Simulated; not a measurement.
Basis-set extrapolation for C3H7AlS (PBE0-D4/def2-TZVP geometry, frozen core). Multiplicity 1, RHF reference.

```
                      def2-TZVPP   def2-QZVPP
                 HF  -757.148715  -757.172424
    MP2 correlation    -0.760801    -0.814342
CCSD(T) correlation    -0.852852      not run
```

Energies in hartree. Use E(X) = E(∞) + A·exp(−7.88·√X) for Hartree–Fock and E(X) = E(∞) + B·X^(−2.97) for correlation, with X = 3 and 4, and add CCSD(T) minus MP2 of the smaller set to the MP2 limit.

Task: What is the CCSD(T) energy at the basis-set limit?

Result: HF limit: -757.172424 + (-0.023709) × 0.13774 = -757.17569. MP2 limit: -0.814342 + (-0.053541) × 0.74074 = -0.85400. Higher-order term: -0.852852 − (-0.760801) = -0.09205. Total: -758.12174 hartree, 315.5 kJ/mol below CCSD(T)/def2-TZVPP.

Wall times of runs on this molecule (12 atoms): PBE0-D4/def2-TZVPP single point, 1.4 s; CCSD(T)/def2-TZVPP single point, 46 s. They ran on 4 threads of AMD EPYC 9B45. The hosts were shared, so the times are rough. The program was a development build.
